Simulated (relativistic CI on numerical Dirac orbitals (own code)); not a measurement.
Electric-dipole transitions in Es41+

These numbers are calculated, not measured: Dirac-Coulomb-Breit CI, KLI orbitals optimised for each configuration, model QED (radiative potential, 1s self-energy scaled to tabulated hydrogen-like ionisation energies), unscaled Slater integrals (own radial code, finite nucleus).

CI space (outside the closed core [Ar] 3d10): 4s²4p⁶4d¹⁰4f¹², 4s²4p⁶4d⁹4f¹³, 4s²4p⁶4d¹⁰4f¹¹5s, 4s²4p⁶4d⁸4f¹⁴, 4s²4p⁶4d¹⁰4f¹⁰5s², 4s²4p⁶4d¹⁰4f¹¹5p, 4s²4p⁵4d¹⁰4f¹³, 4s²4p⁶4d¹⁰4f¹⁰5s5p, 4s²4p⁶4d¹⁰4f¹¹5d, 4s²4p⁶4d¹⁰4f¹⁰5p², 4s²4p⁶4d⁹4f¹²5s, 4s²4p⁶4d¹⁰4f¹⁰5s5d, 4s²4p⁶4d⁹4f¹¹5s², 4s4p⁶4d¹⁰4f¹³, 4s²4p⁴4d¹⁰4f¹⁴, 4s²4p⁶4d¹⁰4f¹¹5f, 4s²4p⁶4d⁸4f¹³5s, 4s²4p⁶4d⁹4f¹²5p, 4s²4p⁶4d¹⁰4f¹¹6s, 4s²4p⁵4d⁹4f¹⁴, 4s²4p⁶4d¹⁰4f¹¹5g, 4s²4p⁶4d¹⁰4f¹¹6p, 4s²4p⁶4d⁸4f¹³5d, 4s²4p⁶4d¹⁰4f¹¹6d, 4s²4p⁵4d¹⁰4f¹²5s, 4p⁶4d¹⁰4f¹⁴, 4s²4p⁶4d¹⁰4f¹¹7s, 4s4p⁶4d⁹4f¹⁴, 4s²4p⁴4d¹⁰4f¹³5s, 4s4p⁶4d¹⁰4f¹²5s, 4s4p⁵4d¹⁰4f¹⁴, 4s4p⁵4d¹⁰4f¹³5s, 4p⁶4d¹⁰4f¹³5s, 4s4p⁶4d¹⁰4f¹²6s. Levels of other configurations are missing.

| λ vac (nm) | Lower | Upper | A (s⁻¹) | log gf | S velocity/length |
| --- | --- | --- | --- | --- | --- |
| 2.6427 | 4s²4p⁶4d¹⁰4f¹² ³H4 [11] | 4s²4p⁶4d⁹4f¹³ ³G°3 [207] | 5.71e+12 | 0.62 | 0.77 |
| 2.6697 | 4s²4p⁶4d¹⁰4f¹² ¹I6 [9] | 4s²4p⁶4d⁹4f¹³ ¹H°5 [194] | 5.71e+12 | 0.83 | 0.74 |
| 2.6869 | 4s²4p⁶4d¹⁰4f¹² ³H5 [4] | 4s²4p⁶4d⁹4f¹³ ³G°4 [190] | 3.35e+12 | 0.51 | 0.76 |
| 2.9542 | 4s²4p⁶4d¹⁰4f¹² ³H6 [1] | 4s²4p⁶4d⁹4f¹³ ³G°5 [166] | 4.28e+12 | 0.79 | 0.74 |
| 2.9603 | 4s²4p⁶4d¹⁰4f¹² ³F4 [2] | 4s²4p⁶4d⁹4f¹³ ³D°3 [169] | 2.91e+12 | 0.43 | 0.76 |
| 3.0156 | 4s²4p⁶4d¹⁰4f¹² ³H5 [4] | 4s²4p⁶4d⁹4f¹³ ³G°4 [177] | 1.77e+12 | 0.34 | 0.74 |
| 3.0622 | 4s²4p⁶4d¹⁰4f¹² ¹D2 [3] | 4s²4p⁶4d⁹4f¹³ ¹D°2 [151] | 2.38e+12 | 0.22 | 0.80 |
| 3.0757 | 4s²4p⁶4d¹⁰4f¹² ³F4 [2] | 4s²4p⁶4d⁹4f¹³ ³F°4 [140] | 1.74e+12 | 0.35 | 0.78 |
| 3.0767 | 4s²4p⁶4d¹⁰4f¹² ³H6 [1] | 4s²4p⁶4d⁹4f¹³ ³H°6 [138] | 7.56e+11 | 0.14 | 0.76 |
| 5.7020 | 4s²4p⁶4d¹⁰4f¹¹5s ⁵I°8 [14] | 4s²4p⁶4d¹⁰4f¹¹5p ⁵I8 [198] | 5.78e+11 | 0.68 | 0.96 |
| 5.7043 | 4s²4p⁶4d¹⁰4f¹¹5s ³F°4 [24] | 4s²4p⁶4d¹⁰4f¹¹5p ³G5 [222] | 8.58e+11 | 0.66 | 1.02 |
| 5.7117 | 4s²4p⁶4d¹⁰4f¹¹5s ³H°6 [18] | 4s²4p⁶4d¹⁰4f¹¹5p ³I7 [206] | 8.63e+11 | 0.80 | 1.05 |
| 5.7394 | 4s²4p⁶4d¹⁰4f¹¹5s ⁵G°6 [30] | 4s²4p⁶4d¹⁰4f¹¹5p ⁵H7 [231] | 8.57e+11 | 0.80 | 1.06 |
| 5.7395 | 4s²4p⁶4d¹⁰4f¹¹5s ³G°5 [16] | 4s²4p⁶4d¹⁰4f¹¹5p ³H6 [201] | 7.18e+11 | 0.66 | 1.04 |
| 5.7487 | 4s²4p⁶4d¹⁰4f¹¹5s ⁵I°8 [14] | 4s²4p⁶4d¹⁰4f¹¹5p ⁵K9 [196] | 9.39e+11 | 0.95 | 1.09 |
| 5.7530 | 4s²4p⁶4d¹⁰4f¹¹5s ⁵I°7 [25] | 4s²4p⁶4d¹⁰4f¹¹5p ⁵K8 [218] | 9.30e+11 | 0.89 | 1.08 |
| 5.7617 | 4s²4p⁶4d¹⁰4f¹¹5s ³I°7 [15] | 4s²4p⁶4d¹⁰4f¹¹5p ³I7 [199] | 5.93e+11 | 0.65 | 0.96 |
| 5.7688 | 4s²4p⁶4d¹⁰4f¹¹5s ³I°7 [15] | 4s²4p⁶4d¹⁰4f¹¹5p ³H6 [197] | 8.37e+11 | 0.73 | 0.87 |
| 5.7723 | 4s²4p⁶4d¹⁰4f¹¹5s ³K°8 [35] | 4s²4p⁶4d¹⁰4f¹¹5p ³L9 [234] | 9.25e+11 | 0.94 | 1.10 |
| 5.7987 | 4s²4p⁶4d¹⁰4f¹¹5s ³L°9 [50] | 4s²4p⁶4d¹⁰4f¹¹5p ³M10 [256] | 9.20e+11 | 0.99 | 1.12 |

Terms are leading LS components. Brackets give the number of a level in order of energy, since labels repeat. The list gives strong lines, with weight on those to low levels, among the lowest 400 of 9960 levels, so that lines to higher ones, which can be the strongest, are missing. Levels whose partners in the same complex of configurations lie outside the list can be far off, and so can their lines. Rates are taken at the computed energies, electric ones in the length gauge. A velocity-to-length ratio far from 1 marks an uncertain rate.

At this charge energies of transitions that change n are usually good to better than 1 %, and those within a shell (Δn = 0) to a few per cent.

LS names give the leading component of a level, which can be under half, so a name can repeat, a term be missing and a line seem to break the LS rules.

Run time: the run behind this took 18 s on one thread (processor not recorded).
